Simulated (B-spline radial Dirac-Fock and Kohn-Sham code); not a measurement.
Th²⁹⁺: scattering cross sections and density moments

System: the Th²⁹⁺ ion, 1s2 2s2 2p6 3s2 3p6 3d10 4s2 4p6 4d10 4f14 5s1.

The computed values come from a radial B-spline solver: Dirac-Fock densities.

* Sum of ⟨r⟩: 15.10 bohr
* Sum of ⟨r²⟩: 5.561 bohr²
* Sum of ⟨1/r⟩: 725.28 per bohr
* Langevin diamagnetic susceptibility: -4.40 × 10⁻⁶ cm³/mol
* Lamb shielding (α²/3)Σ⟨1/r⟩: 12870 ppm

Coherent scattering is the Thomson cross section weighted by f₀², without anomalous dispersion; incoherent scattering is Klein-Nishina weighted by S. The Lamb formula is the non-relativistic shielding expression. Electron correlation is left out.

| hν (keV) | coherent (b) | incoherent (b) | incoherent per electron (b) |
| --- | --- | --- | --- |
| 5 | 2230 | 1.533 | 0.0251 |
| 8.0478 | 1921 | 3.356 | 0.0550 |
| 10 | 1710 | 4.609 | 0.0756 |
| 17.4793 | 1052 | 9.105 | 0.149 |
| 30 | 545.2 | 14.63 | 0.240 |
| 100 | 89.08 | 22.90 | 0.375 |
| 200 | 26.75 | 21.90 | 0.359 |
| 1000 | 1.316 | 12.67 | 0.208 |

Incoherent scattering overtakes coherent scattering between 200 and 1000 keV.
